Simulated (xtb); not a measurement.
F$_{4}$OW (SMILES [O]=[W]([F])([F])([F])[F]), singlet, from a rough starting geometry, a trigonal bipyramid with O in an axial place. The optimisation keeps this shape, while the real gas-phase molecule is a square pyramid with O at the apex, so the results are those of another structure (GFN-xTB shapes and energies of metal compounds can be far from the true ones).

The xtb input:
```
$ xtb mol.xyz --gfn 2 --opt vtight --json

# file mol.xyz
6

W      0.08186063    -0.09233488     0.08335486
O      1.17534154    -0.70363598     1.14055577
F     -1.09827053     0.64557949    -1.12444158
F      0.04797093     1.68058314     0.81269713
F      1.06518825    -0.27996314    -1.49325214
F     -1.28751091    -1.23044180     0.48027940
```

Task: What does this run give for the dipole moment, HOMO-LUMO gap, total energy at the end of the optimisation?

Result: 
| Quantity | Result |
|---|---|
| dipole moment | 1.58 D |
| HOMO-LUMO gap | 4.00 eV |
| total energy at the end of the optimisation | -25.7135 Eh |
